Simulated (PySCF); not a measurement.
Isomers of C4H11NSi and their computed core-level spectra.

Computed with delta-SCF UKS SCAN, pcX-2 on the ionised atom, pcseg-1 elsewhere, spin-free X2C in PySCF 2.14.0. Geometries: PBE0-D3(BJ)/def2-SVP; isolated species, one conformer each.

Line lists (1s up to Mg, 2p3/2 beyond; areas count atoms within a level, one atom standing for each set equivalent by bonding):
1. C 1s: 289.97 (area 1), 290.57 (area 1), 291.19 (area 1), 291.39 (area 1) eV; N 1s: 403.94 eV; Si 2p3/2: 106.35 eV
2. C 1s: 289.85 (area 1), 290.47 (area 1), 290.54 (area 1), 291.21 (area 1) eV; N 1s: 404.05 eV; Si 2p3/2: 106.40 eV
3. C 1s: 290.56 (area 2), 291.29 (area 2) eV; N 1s: 403.96 eV; Si 2p3/2: 106.63 eV
4. C 1s: 289.76 (area 1), 290.27 (area 1), 290.32 (area 2) eV; N 1s: 404.50 eV; Si 2p3/2: 106.41 eV
5. C 1s: 289.53 (area 1), 290.00 (area 1), 290.38 (area 1), 290.59 (area 1) eV; N 1s: 404.38 eV; Si 2p3/2: 106.31 eV
6. C 1s: 289.78 (area 1), 289.83 (area 1), 290.46 (area 1), 291.21 (area 1) eV; N 1s: 403.89 eV; Si 2p3/2: 106.14 eV

Structures:
A. `C/C=C(\C)[SiH2]N`
B. `[SiH3]N1CCCC1`
C. `C1CC([SiH2]N)C1`
D. `C[Si@H]1CCCN1`
E. `C[C@H]1CN[SiH2]C1`
F. `CN1CCC[SiH2]1`

**Question.** Match each list to its structure.

**Answer.** 
- 1 = F: another candidate has the same counts of sites, so positions decide. C 1s: 289.97 sp3 carbon bound to silicon, 290.57 ring CH2 carbon, 291.19 sp3 carbon bound to nitrogen, 291.39 N-methyl carbon; N 1s: 403.94 silicon-bound nitrogen; Si 2p3/2: 106.35 SiH2 silicon.
- 2 = E: another candidate has the same counts of sites, so positions decide. C 1s: 289.85 sp3 carbon bound to silicon, 290.47 methyl carbon, 290.54 sp3 CH carbon, 291.21 sp3 carbon bound to nitrogen; N 1s: 404.05 silicon-bound nitrogen; Si 2p3/2: 106.40 SiH2 silicon.
- 3 = B: no other candidate has these counts of sites. C 1s: 290.56 ring CH2 carbon (×2), 291.29 sp3 carbon bound to nitrogen (×2); N 1s: 403.96 silicon-bound nitrogen; Si 2p3/2: 106.63 SiH3 silicon.
- 4 = C: no other candidate has these counts of sites. C 1s: 289.76 sp3 carbon bound to silicon, 290.27 four-membered-ring carbon, 290.32 four-membered-ring carbon (×2); N 1s: 404.50 silicon-bound nitrogen; Si 2p3/2: 106.41 SiH2 silicon.
- 5 = A: another candidate has the same counts of sites, so positions decide. C 1s: 289.53 fully substituted alkene carbon, 290.00 alkene CH carbon, 290.38 allylic carbon, 290.59 allylic carbon; N 1s: 404.38 silicon-bound nitrogen; Si 2p3/2: 106.31 SiH2 silicon.
- 6 = D: another candidate has the same counts of sites, so positions decide. C 1s: 289.78 sp3 carbon bound to silicon, 289.83 Si-methyl carbon, 290.46 ring CH2 carbon, 291.21 sp3 carbon bound to nitrogen; N 1s: 403.89 silicon-bound nitrogen; Si 2p3/2: 106.14 SiH silicon.

Spin–orbit coupling isn't in the SCF: each 2p doublet comes from a relaxed spin-free hole plus a matrix of the shell (mean-field spin–orbit coupling and the ground-state 2p splitting), with 2p3/2 averaged over its two sublevels.

Time and hardware: 6 timed runs behind this (inputs of 17 atoms) needed 38 to 86 s of wall time each (median 64 s), on one thread of AMD EPYC 9R45 (where recorded). Some hosts were shared with other jobs, which can slow a run.
